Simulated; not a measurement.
Values are calculated unless marked as measured or tabulated.
Species: Md LX. Configuration: [Kr] 4d6. Level of theory: Dirac Kohn-Sham, PBE, spin-unpolarised, spherical densities, point nucleus; open shells are shared between the two j in proportion to 2j + 1 (a radial shooting solver on a logarithmic mesh with Libxc functionals).

Unscreened Slater integrals over Kohn-Sham orbitals (eV). Large and small components are both included.

\begin{tabular}{lr}
integral & value \\ \hline
F0(4d5/2,4d5/2) & 88.650 \\
F2(4d5/2,4d5/2) & 44.839 \\
F4(4d5/2,4d5/2) & 30.566 \\
F0(4d5/2,4d3/2) & 89.911 \\
F2(4d5/2,4d3/2) & 45.297 \\
G2(4d5/2,4d3/2) & 44.764 \\
G4(4d5/2,4d3/2) & 30.540 \\
F0(4d5/2,4p3/2) & 87.606 \\
F2(4d5/2,4p3/2) & 44.316 \\
G1(4d5/2,4p3/2) & 54.106 \\
G3(4d5/2,4p3/2) & 34.911 \\
F0(4d5/2,4p1/2) & 92.449 \\
G3(4d5/2,4p1/2) & 36.609 \\
F0(4d3/2,4d3/2) & 91.257 \\
F2(4d3/2,4d3/2) & 45.909 \\
F0(4d3/2,4p3/2) & 88.800 \\
F2(4d3/2,4p3/2) & 44.604 \\
G1(4d3/2,4p3/2) & 53.203 \\
G3(4d3/2,4p3/2) & 34.504 \\
F0(4d3/2,4p1/2) & 93.950 \\
G1(4d3/2,4p1/2) & 59.739 \\
F0(4p3/2,4p3/2) & 86.922 \\
F2(4p3/2,4p3/2) & 44.684 \\
F0(4p3/2,4p1/2) & 91.473 \\
G2(4p3/2,4p1/2) & 42.922 \\
F0(4p1/2,4p1/2) & 97.323 \\
\end{tabular}

Time and hardware: the run behind this took 0.1 s on one thread (processor not recorded).
